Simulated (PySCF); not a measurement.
CN (SMILES [C]#N), doublet (typed; the unrestricted solution is spin-contaminated), at a GFN2-xTB geometry.

Input for PySCF:
```python
from pyscf import gto, scf, mp

mol = gto.M(
    atom='''
C    -0.000000   -0.000000   -0.611549
N     0.000000    0.000000    0.524185
''',
    basis='6-311+g(2d,p)',
    charge=0,
    spin=1,
    verbose=4,
)

mf = scf.UHF(mol)
mf.kernel()

pt = mp.MP2(mf, frozen=2)
pt.kernel()
print('E(MP2) = %.10f' % pt.e_tot)
```

**Question.** What does this run give for the SCF-reference dipole moment, MP2 correlation energy, SCF-reference <S^2>, SCF-reference Mulliken (on the basis functions themselves) charges in atom order, total energy, SCF-reference HOMO energy?

**Answer.** 
```json
{
 "SCF-reference dipole moment": "2.26 D",
 "MP2 correlation energy": "-0.2574 Eh",
 "SCF-reference <S^2>": "1.034",
 "SCF-reference Mulliken (on the basis functions themselves) charges in atom order": "C1 0.12, N2 -0.12",
 "total_energy": "-92.4878 Eh",
 "SCF-reference HOMO energy": "-14.41 eV"
}
```

These values belong to the state on which the SCF converged, which isn't shown to be the lowest.
